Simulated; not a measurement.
Bi V, configuration [Kr] 4d10 4f14 5s2 5p4 5d10 6s1 5f2 (not the ground configuration).

Calculated with a radial shooting solver on a logarithmic mesh with Libxc functionals: scalar-relativistic Kohn-Sham, AM05, spin-polarised, spherical densities, finite nucleus; open shells are filled with parallel spins first (spin-orbit coupling, left out, can overturn this in heavy ions); Fermi nuclear charge, rms radius 5.5211 fm.

Energy parts (Ry):
total: -43002.0534
kinetic: 48728.0260
electron-nucleus: -107141.4771
Hartree: 16174.0870
exchange-correlation: -762.6892

Orbitals (lengths in bohr, moments of r in powers of bohr; <r^-3> diverges for s and p1/2):
\begin{tabular}{lrrrr}
orbital & occ. & eigenvalue (Ry) & <1/r> & <r^-3> \\ \hline
1s up & 1 & -6660.115 & 103.1 & - \\
1s down & 1 & -6660.084 & 103.1 & - \\
2s up & 1 & -1200.597 & 24.24 & - \\
2s down & 1 & -1200.579 & 24.24 & - \\
2p up & 3 & -1028.449 & 21.22 & 31000 \\
2p down & 3 & -1028.425 & 21.22 & 31000 \\
3s up & 1 & -293.1884 & 8.982 & - \\
3s down & 1 & -293.1639 & 8.982 & - \\
3p up & 3 & -243.9798 & 8.107 & 7224 \\
3p down & 3 & -243.9533 & 8.107 & 7224 \\
3d up & 5 & -194.3838 & 7.603 & 871.2 \\
3d down & 5 & -194.3591 & 7.603 & 871.2 \\
4s up & 1 & -70.67403 & 3.878 & - \\
4s down & 1 & -70.63773 & 3.878 & - \\
4p up & 3 & -54.53484 & 3.480 & 1792 \\
4p down & 3 & -54.49609 & 3.481 & 1793 \\
4d up & 5 & -36.05161 & 3.132 & 191.8 \\
4d down & 5 & -36.00682 & 3.134 & 192.0 \\
4f up & 7 & -15.67780 & 2.750 & 39.52 \\
4f down & 7 & -15.62239 & 2.754 & 39.63 \\
5s up & 1 & -15.86211 & 1.666 & - \\
5s down & 1 & -15.68748 & 1.668 & - \\
5p up & 3 & -11.21308 & 1.441 & 361.5 \\
5p down & 1 & -11.03188 & 1.442 & 362.1 \\
5d up & 5 & -5.92019 & 1.136 & 28.28 \\
5d down & 5 & -5.73327 & 1.138 & 28.37 \\
5f up & 2 & -1.82069 & 0.5712 & 1.479 \\
6s up & 1 & -4.27790 & 0.6976 & - \\
6s down & 0 & -4.05905 & 0.6991 & - \\
\end{tabular}

The highest occupied level is 5f up at -24.772 eV. The configuration is held as typed, so some empty levels lie below it. The spin density at the nucleus is 473.2 e/bohr^3 (1s -5.8, 2s 1.9, 3s 1.0, 4s 0.9, 5s -9.5, 6s 484.7).

Time and hardware: the run behind this took 0.39 s of wall time on one thread (processor not recorded).
